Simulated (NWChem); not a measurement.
```tsv
	SMILES	formula	geometry optimised at
A	[PbH2]	PbH2, singlet	PBE0/def2-SVP
B	[SH][InH][SH]	InH3S2	PBE-D3(BJ)/def2-SVP
C	FB(F)Br	BBrF2	PBE0/def2-SVP
D	Cl[CH]	CHCl, singlet	PBE-D3(BJ)/def2-SVP
```

**Question.** Rank by lowest singlet excitation energy, lowest first, as NWChem gives it at CAM-B3LYP/def2-SVP, TDA; def2 core potentials past Kr. Flexible species stand in one conformer each, which need not be the lowest.

**Answer.** D (1.96 eV), A (2.54 eV), B (4.99 eV), C (7.25 eV)
